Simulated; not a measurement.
Ag(CO)(SH) (CHAgOS): single points at one geometry.

```yaml
crystal:
  periodic: [false, false, false]
  atoms:
    - {symbol: Ag, position_ang: [0.228896, 0.101618, -0.069261]}
    - {symbol: C, position_ang: [0.110032, 0.084465, 1.962800]}
    - {symbol: O, position_ang: [0.030579, 0.068750, 3.084231]}
    - {symbol: S, position_ang: [0.419484, 0.146075, -2.376707]}
    - {symbol: H, position_ang: [-0.788991, -0.400908, -2.601053]}
basis:
  gaussian: {orbitals: def2-TZVP, initial_orbitals: start.molden}
hamiltonian: {xc: {name: B2PLYP}}
scf: {omitted_lower_state_checks: [starts]}
```

The file start.molden holds the orbitals of an earlier run on this structure, at another level or in another basis.

```sh
$ dft run in.yaml --threads 4 --pin off --events-out ev --progress --plain --max-ram 3916MiB
```

Output, abridged:

```
Functional definition: B2PLYP
  name "B2PLYP"
  cite "Grimme, J. Chem. Phys. 124, 034108 (2006) doi:10.1063/1.2148954"
  cite "Becke, Phys. Rev. A 38, 3098 (1988) doi:10.1103/PhysRevA.38.3098"
  cite "Lee, Yang & Parr, Phys. Rev. B 37, 785 (1988) doi:10.1103/PhysRevB.37.785"
  parameter a = 0.53
  parameter c = 0.27
  exchange = (1 - a)*b88_x + a*exact_x
  correlation = (1 - c)*lyp_c + c*(mp2_os + mp2_ss)
these checks for a lower state are left out or cut short: starts
1061 factors; integrals over basis functions are off by at most 1.1e-3 eV
mean field evaluation 1: about -17918.9160 eV, gradient 9.7e0 eV
mean field evaluation 2: about -17919.0524 eV, gradient 2.6e-1 eV
mean field evaluation 4: about -17919.3047 eV, gradient 5.4e-3 eV
mean field evaluation 8: about -17919.3047 eV, gradient 1.1e-6 eV
mean field -17919.30474211 eV, -658.5223031314 hartree, gradient 1.3e-6 eV, S^2 0.000000; 0 other end points of the search recorded, 0 dependent functions left out
7 core orbitals not correlated: weight in the atoms' cores, before any rotation towards them, 1.000 or more for the frozen orbitals, at most 0.000 for the correlated occupied ones
reference -17919.30489450 eV, -658.5223087317 hartree; 18, 18 occupied and 120, 120 virtual orbitals, 1061 factors
second order -34.28946227 eV of doubles, -0.00000000 eV of singles
Total energy: -17928.56304931 eV, -658.8625396457 hartree
Checks for a lower state left out: starts
```

It took 2.8 s on 4 threads of Arm Neoverse V2 on a shared host.

As the first input, with `hamiltonian: {xc: {name: LC-wPBE, parameters: {omega: 0.2/bohr}}}`, `output: {orbitals: {seedname: orbitals}}` (abridged; 1.1 s):

```
Functional definition: LC-wPBE
mean field -17932.45995875 eV, -659.0057484262 hartree, gradient 2.3e-5 eV, S^2 0.000000
Total energy: -17932.45995878 eV, -659.0057484272 hartree
Checks for a lower state left out: starts
```

The first input with `hamiltonian: {xc: {name: LC-wPBE, parameters: {omega: 0.1/bohr}}}`, `output: {orbitals: {seedname: orbitals}}` (abridged; 1.6 s):

```
Functional definition: LC-wPBE
mean field -17931.87783083 eV, -658.9843556198 hartree, gradient 1.1e-5 eV, S^2 0.000000
Total energy: -17931.87783096 eV, -658.9843556243 hartree
Checks for a lower state left out: starts
```

As the first input, with `hamiltonian: {xc: {name: LC-wPBE, parameters: {omega: 0.15/bohr}}}`, `output: {orbitals: {seedname: orbitals}}` (abridged; 1.1 s):

```
Functional definition: LC-wPBE
mean field -17932.16314605 eV, -658.9948407608 hartree, gradient 1.6e-5 eV, S^2 0.000000
Total energy: -17932.16314610 eV, -658.9948407625 hartree
Checks for a lower state left out: starts
```

As the first input, with `hamiltonian: {xc: {name: B3LYP}, dispersion: d4}`, `output: {orbitals: {seedname: orbitals}}` (abridged; 1.9 s):

```
Functional definition: B3LYP
mean field -17939.95370024 eV, -659.2811383464 hartree, gradient 7.1e-5 eV, S^2 0.000000
Total energy: -17940.13957740 eV, -659.2879692061 hartree
Checks for a lower state left out: starts
```

First input, but with `hamiltonian: {xc: {name: r2SCAN0}, dispersion: d4}`, `output: {orbitals: {seedname: orbitals}}` (abridged; 2.9 s):

```
Functional definition: r2SCAN0
mean field -17935.21898535 eV, -659.1071407834 hartree, gradient 1.6e-5 eV, S^2 0.000000
Total energy: -17935.25027285 eV, -659.1082905780 hartree
Checks for a lower state left out: starts
```

As the first input, with `hamiltonian: {xc: {name: LC-wPBE}}`, `output: {orbitals: {seedname: orbitals}}` (abridged; 2 s):

```
Functional definition: LC-wPBE
mean field -17933.25850113 eV, -659.0350943175 hartree, gradient 1.9e-5 eV, S^2 0.000000
Total energy: -17933.25850114 eV, -659.0350943177 hartree
Checks for a lower state left out: starts
```

Geometry: B3LYP-D4/def2-TZVP.

In the def2 sets Ag takes a core potential; there is no spin–orbit coupling. LC-ωPBE has ω = 0.4 bohr⁻¹. B3LYP takes the VWN-RPA correlation. Correlated methods freeze 7 core orbitals; core or outer-core shells of Ag are correlated, in sets that lack core-valence functions.
